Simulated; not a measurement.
## Ligand exchange: C3H8AlCl + LiSH → C3H9AlS + LiCl

Gas-phase species: C3H8AlCl `C[CH](C)[AlH][Cl]`, singlet; LiSH `[Li][SH]`, singlet; C3H9AlS `C[CH](C)[AlH][SH]`, singlet; LiCl, singlet. The partners trade Cl for SH: Al–Cl and Li–SH bonds give way to Al–SH and Li–Cl.

Shapes, held fixed at every level: PBE0-D4/def2-TZVP. Flexible molecules stand in one conformer, not always the lowest. Programs: an electronic-structure code. Electronic energies: no zero-point or thermal term.

| level | kind | ΔE (kJ/mol) | less CCSD(T)/def2-TZVPP |
| --- | --- | --- | --- |
| HF/def2-TZVPP | Hartree–Fock | -33.3 | +1.9 |
| SPW92/def2-TZVPP | LDA | -39.1 | -3.9 |
| r2SCAN-D4/def2-TZVPP | meta-GGA | -37.7 | -2.5 |
| BHLYP-D4/def2-TZVPP | global hybrid | -37.7 | -2.5 |
| wB97X-V/def2-TZVPP | range-separated hybrid | -36.5 | -1.3 |
| CCSD/def2-SVP | coupled cluster or CI | -35.6 | -0.4 |
| CCSD/def2-TZVPP | coupled cluster or CI | -34.7 | +0.5 |
| CCSD(T)/def2-TZVPP | coupled cluster or CI | -35.2 | 0.0 |

The highest level, CCSD(T)/def2-TZVPP, gives ΔE = -35.2 kJ/mol; the levels span -39.1 to -33.3. The column of differences is taken from that level and isn't an error. No measured value is set beside it here. Outer-core shells of Li are correlated, in sets that cover them unevenly. Sets without diffuse functions underbind ionic bonds of s-block metals.

Run times: 27 timed runs behind this (inputs of 2 to 14 atoms) took 0.25 s to 15 min of wall time each (median 2 s), on 2 to 4 threads of AMD EPYC 7R13 or Arm Neoverse V1 (where recorded). Some hosts were shared with other jobs. The program was a development build.
